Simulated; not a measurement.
`CB[NH][AlH][CH3]`. Charge 0, multiplicity 1.

```xyz
14

C     0.192   -2.209   -1.169
B    -0.175   -0.753   -1.626
N    -0.214    0.356   -0.752
Al    0.109    0.491    1.019
C    -0.067    2.244    1.849
H     0.424   -2.324   -0.108
H    -0.629   -2.892   -1.416
H     1.050   -2.572   -1.748
H    -0.441   -0.562   -2.788
H    -0.470    1.220   -1.212
H     0.518   -0.800    1.837
H    -0.347    3.031    1.144
H    -0.822    2.225    2.642
H     0.871    2.544    2.328
```

(1) What are the harmonic wavenumbers in cm⁻¹ at PBE0-D4/def2-TZVP (finite differences of forces, unscaled)? (Estimate.)

(2) Is this a minimum?

(3) Give the ideal-gas thermochemistry at 298.15 K and 1 bar (rigid rotor, harmonic oscillator; point group Cs, symmetry number 1).

(4) And at 400, 500, 600, 800 and 1000 K?

(5) Rotational constants (cm⁻¹)?

## Answers

(1) The calculation gave: 39, 59, 124, 126, 174, 199, 421, 429, 561, 603, 661, 669, 695, 766, 811, 823, 976, 983, 1089, 1224, 1278, 1324, 1375, 1440, 1442, 1457, 1469, 1939, 2535, 3031, 3035, 3089, 3107, 3125, 3127, 3571.

(2) Yes, all 36 modes are real.

(3) Zero-point energy 285.8 kJ/mol; H(298) − E = 311.2 kJ/mol; entropy 381.4 J/(mol·K), of which translation 164.2, rotation 112.0, vibration 105.1; G(298) − E = 197.5 kJ/mol. Modes under 100 cm⁻¹ are hindered rotations or soft bends, so the harmonic entropy is rough.

(4) 
```tsv
T (K)	H − E (kJ/mol)	S (J/mol/K)	G − E (kJ/mol)
400	325.9	423.6	156.5
500	342.9	461.3	112.2
600	361.9	496.0	64.3
800	404.9	557.6	-41.2
1000	452.9	611.1	-158.2
```

(5) 0.3845, 0.05737, 0.05085.

Wall-clock times of runs on this molecule (14 atoms): PBE0-D4/def2-TZVP relaxation, 24 s; PBE0-D4/def2-TZVP vibrational analysis, 1.9 min. They ran on 4 threads of Arm Neoverse V2 (where recorded). Some hosts were shared with other jobs. The program was a development build.
